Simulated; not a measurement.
Bi2+, 81 electrons, occupied as [Xe] 4f14 5d8 6s2 6p1 5f2 (not the ground configuration). Calculated with a radial shooting solver on a logarithmic mesh with Libxc functionals: scalar-relativistic Kohn-Sham, r2SCAN, spin-polarised, spherical densities, finite nucleus; open shells are filled with parallel spins first (spin-orbit coupling, left out, can overturn this in heavy ions); meta-GGA in the generalised Kohn-Sham scheme; Fermi nuclear charge, rms radius 5.5211 fm.

Normalised radial functions P(r) = r R(r), r in bohr:

```
   r/bohr * 6s up (the largest magnitude, 0.858, reaches the edge; | marks zero)
0.0009743                             |*
 0.001134                             |*
 0.001331                             | *
 0.001562                             | *
 0.001833                             | *
 0.002151                             | *
 0.002524                             | *
 0.002962                             |  *
 0.003476                             |  *
 0.004047                             |  *
 0.004749                             |  *
 0.005573                             |  *
  0.00654                             |  *
 0.007675                             |  *
 0.009007                             |  *
  0.01057                             |  *
   0.0124                             | *
  0.01444                             |*
  0.01695                             *
  0.01989                            *|
  0.02334                           * |
  0.02738                          *  |
  0.03214                         *   |
  0.03771                        *    |
  0.04426                        *    |
  0.05152                         *   |
  0.06046                          *  |
  0.07095                            *|
  0.08326                             | *
  0.09771                             |    *
   0.1147                             |      *
   0.1346                             |      *
   0.1579                             |    *
   0.1838                             |*
   0.2157                         *   |
   0.2531                     *       |
   0.2971                   *         |
   0.3486                     *       |
   0.4091                           * |
   0.4801                             |     *
   0.5634                             |           *
   0.6559                             |              *
   0.7697                             |           *
   0.9032                             |    *
     1.06                       *     |
    1.244             *               |
     1.46     *                       |
    1.713  *                          |
     2.01   *                         |
     2.34        *                    |
    2.746              *              |
    3.223                    *        |
    3.782                        *    |
    4.438                           * |
    5.208                            *|
    6.112                             *
    7.172                             *
     8.35                             *
    9.798                             *
     11.5                             *
    13.49                             *
```

6s up: eigenvalue -39.890 eV, 5 radial nodes at r = 0.0183, 0.0740, 0.190, 0.427, 0.974 bohr, <r> = 1.94 bohr, 90 % of the charge inside 2.76 bohr.

Timing: the run behind this took 0.4 s (wall time) on one thread (processor not recorded).
